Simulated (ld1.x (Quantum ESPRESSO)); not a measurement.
## Configuration tests for phosphorus (P) (ultrasoft)

P, ultrasoft, made with ld1.x (Quantum ESPRESSO) 7.5 (PBE, scalar-relativistic). Core [He], reference 2s2 2p6 3s2 3p2.75 (charge +0.25). Waves: 2s (bound): rcut 0.90, rcutus 1.10 bohr; 3s (bound): rcut 0.90, rcutus 1.10 bohr; 2p (bound): rcut 0.70, rcutus 0.90 bohr; 3p (bound): rcut 0.70, rcutus 0.90 bohr; 3d channel at 0.5 Ry: rcut 0.90, rcutus 1.20 bohr; 3d channel at 1.65 Ry: rcut 0.90, rcutus 1.20 bohr. Local part: all-electron potential smoothed inside 0.70 bohr (lloc = -1). Core correction: none. Augmentation charge: PSQ, radius 0.80 bohr.

Energies are relative to the spin-unpolarised reference configuration 2s2 2p6 3s2 3p2.75; without spin polarisation the order of configurations can differ from experiment. Not all tests gave a result: test run stopped at test 5 of 7 (negative rho).

Its overlap operator is not positive definite in a basis up to 400 Ry (lowest eigenvalue s -0.19), so the file is unfit for use: the generalised eigenproblem breaks down once the basis is large enough, and its test numbers describe a broken file.

| valence configuration | charge | ΔE all-electron (eV) | error AE − PS (meV) |
| --- | --- | --- | --- |
| 2s2 2p6 3s2 3p3 | 0 | -1.627 | -0.1 |
| 2s2 2p6 3s2 3p2 | +1 | 8.102 | +0.1 |
| 2s2 2p6 3s2 3p1 | +2 | 27.249 | +0.5 |
| 2s2 2p6 3s1 3p4 | 0 | 6.907 | -13 |

The ghost test of this file was not conclusive.

The calculation behind this took 1.8 s on one thread (processor not recorded).
